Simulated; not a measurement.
Ionisation ladder of europium, from Eu XXIII to Eu XLIV. Each ion is in the ground configuration listed by NIST, and IE = E(next ion) - E(this ion). Calculated with a radial shooting solver on a logarithmic mesh with Libxc functionals: scalar-relativistic Kohn-Sham, LDA (Slater exchange, VWN5 correlation), spin-polarised, spherical densities, finite nucleus; open shells are filled with parallel spins first (spin-orbit coupling, left out, can overturn this in heavy ions); Fermi nuclear charge, rms radius 5.1115 fm.

species,configuration,E (hartree),"IE, Delta-SCF (eV)",-e(HOMO) (eV),HOMO,<r> HOMO (bohr),"IE, NIST (eV)",kind,error (eV)
Eu XXIII,[Kr] 4d5,-10632.5184,716.14,696.86,4d up,0.567,709,theory,+7.1
Eu XXIV,[Kr] 4d4,-10606.2008,755.59,736.06,4d up,0.560,755,theory,+0.6
Eu XXV,[Kr] 4d3,-10578.4332,795.56,775.79,4d up,0.554,795,theory,+0.6
Eu XXVI,[Kr] 4d2,-10549.1968,836.01,816.01,4d up,0.549,838,theory,-2.0
Eu XXVII,[Kr] 4d1,-10518.4739,876.89,856.69,4d up,0.543,879,theory,-2.1
Eu XXVIII,[Kr],-10486.2490,1050.6,1030.3,4p,0.531,1037,theory,+13.6
Eu XXIX,[Ar] 3d10 4s2 4p5,-10447.6385,1092.3,1072.0,4p down,0.527,1078,theory,+14.3
Eu XXX,[Ar] 3d10 4s2 4p4,-10407.4984,1133.6,1113.5,4p down,0.523,1124,theory,+9.6
Eu XXXI,[Ar] 3d10 4s2 4p3,-10365.8389,1185.9,1164.9,4p up,0.519,1167,theory,+18.9
Eu XXXII,[Ar] 3d10 4s2 4p2,-10322.2578,1228.9,1207.9,4p up,0.515,1249,theory,-20.1
Eu XXXIII,[Ar] 3d10 4s2 4p1,-10277.0955,1271.6,1250.9,4p up,0.512,1296,theory,-24.4
Eu XXXIV,[Ar] 3d10 4s2,-10230.3650,1414.3,1394.0,4s,0.497,1406,theory,+8.3
Eu XXXV,[Ar] 3d10 4s1,-10178.3913,1462.2,1441.9,4s up,0.494,1456.1,semi-emp.,+6.1
Eu XXXVI,[Ar] 3d10,-10124.6581,2506.4,2457.4,3d,0.219,2495,theory,+11.4
Eu XXXVII,[Ar] 3d9,-10032.5510,2607.2,2557.6,3d down,0.217,2591,theory,+16.2
Eu XXXVIII,[Ar] 3d8,-9936.7374,2709.2,2659.1,3d down,0.215,2697,theory,+12.2
Eu XXXIX,[Ar] 3d7,-9837.1752,2812.3,2761.7,3d down,0.213,2807,theory,+5.3
Eu XL,[Ar] 3d6,-9733.8266,2916.2,2865.2,3d down,0.211,2914,theory,+2.2
Eu XLI,[Ar] 3d5,-9626.6595,3050.2,2997.2,3d up,0.208,3022,theory,+28.2
Eu XLII,[Ar] 3d4,-9514.5671,3159.1,3105.6,3d up,0.206,3168,theory,-8.9
Eu XLIII,[Ar] 3d3,-9398.4725,3269.1,3215.1,3d up,0.204,3279,theory,-9.9
Eu XLIV,[Ar] 3d2,-9278.3352,3380.1,3325.6,3d up,0.203,3398,theory,-17.9

Reference values: NIST Atomic Spectra Database (exp. = measured, semi-emp. = semi-empirical, theory = theoretical value adopted there). The ionisation energy per charge of the ion left behind rises most, in proportion, at Eu XXXVI ([Ar] 3d10), from 41.776 to 69.621 eV. Open shells are spherical and high-spin; term and fine-structure splittings are not resolved. Spin-orbit splitting is averaged out at the scalar-relativistic level.

Timing: 23 timed runs behind this took 0.1 to 0.17 s of wall time each (median 0.14 s), on one thread (processor not recorded).
